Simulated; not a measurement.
Species: Cs. Configuration: [Xe] 6s1 (the NIST ground configuration).

All-electron calculation, non-relativistic Kohn-Sham, exchange-only B88, spin-polarised, spherical densities, point nucleus; open shells are filled with parallel spins first (spin-orbit coupling, left out, can overturn this in heavy ions); relativity is left out, which matters for an element this heavy. Program: a radial shooting solver on a logarithmic mesh with Libxc functionals.

Energy parts (hartree):
total: -7553.9246
kinetic: 7553.9246
electron-nucleus: -17911.2034
Hartree: 2987.3835
exchange: -184.0292

Orbitals (lengths in bohr, moments of r in powers of bohr):
orbital,occ.,eigenvalue (hartree),<r^4>
1s up,1,-1258.151,2.632e-06
1s down,1,-1258.151,2.632e-06
2s up,1,-192.1157,0.0004625
2s down,1,-192.1156,0.0004625
2p up,3,-181.0482,0.0002995
2p down,3,-181.0481,0.0002995
3s up,1,-39.84598,0.01890
3s down,1,-39.84589,0.01890
3p up,3,-35.13619,0.01791
3p down,3,-35.13611,0.01791
3d up,5,-26.36860,0.01415
3d down,5,-26.36852,0.01415
4s up,1,-7.42791,0.5129
4s down,1,-7.42772,0.5129
4p up,3,-5.73249,0.6241
4p down,3,-5.73227,0.6240
4d up,5,-2.80183,1.078
4d down,5,-2.80154,1.077
5s up,1,-0.87317,21.13
5s down,1,-0.87211,20.81
5p up,3,-0.46569,43.57
5p down,3,-0.46288,41.04
6s up,1,-0.07186,2660

The highest occupied level is 6s up at -1.955 eV. The electron density at the nucleus is 1.177e+05 e/bohr^3. The density falls to 0.001 e/bohr^3 at r = 4.71 bohr. Summed over all electrons, <r^2> = 94.05 bohr^2, which gives a Langevin (diamagnetic) susceptibility term of -74.5 x 10^-6 cm^3/mol. Spin moment in Bohr magnetons: 1. The spin density at the nucleus is 2.328 e/bohr^3 (1s 0.010, 2s 0.002, 3s 0.000, 4s -0.003, 5s -0.085, 6s 2.404).

Run time: the calculation behind this took 0.35 s on one thread (processor not recorded).
